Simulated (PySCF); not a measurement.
C2H8AlP, SMILES [CH3][Al]([CH3])[PH2]. Atoms are numbered in the order given.

```xyz
12

Al    -0.3408     0.0848    -0.2819
C     -1.8591    -1.1474    -0.3864
H     -2.0631    -1.4341    -1.4326
H     -2.7760    -0.6534    -0.0188
H     -1.7227    -2.0711     0.1967
C     -0.2800     1.7313    -1.3412
H      0.2269     1.5405    -2.3044
H      0.2845     2.5358    -0.8429
H     -1.2856     2.1133    -1.5816
P      1.3781    -0.3347     1.2481
H      2.4258     0.1010     0.3797
H      1.5029    -1.7182     0.9135
```
Charge 0, spin multiplicity 1.

The structure is a stationary point at PBE0-D3(BJ)/def2-SVP. The structure was generated by enumeration; whether it is a known compound was not checked. Other conformers were not sampled.

Two levels are set side by side: PBE/pcSseg-1 (PySCF) and PBE0/pcSseg-1 (PySCF). GIAO shifts against PH3 (³¹P), TMS (¹H), TMS (¹³C) at the same level; non-relativistic, no solvent, atoms listed together averaged. Differences are taken from unrounded values.

```json
[
 {"quantity": "δ(¹³C) of C2, C6 (ppm)", "PBE": "-1.9"},
 {"quantity": "δ(³¹P) of P10 (ppm)", "PBE": "-1.0"},
 {"quantity": "δ(¹H) of H11, H12 (ppm)", "PBE": "1.69"}
]
```

Q: These are the PBE values. What does PBE0 give? (The exact figures need the calculation; the answer reports its results.)

A: 
```json
[
 {"quantity": "δ(¹³C) of C2, C6 (ppm)", "PBE0": "-2.5", "PBE minus PBE0": "0.6"},
 {"quantity": "δ(³¹P) of P10 (ppm)", "PBE0": "-9.9", "PBE minus PBE0": "9.0"},
 {"quantity": "δ(¹H) of H11, H12 (ppm)", "PBE0": "1.63", "PBE minus PBE0": "0.06"}
]
```

Rough cost on one machine, each run with all the roots and properties that it gave: PBE0 against PBE within a factor of 2.
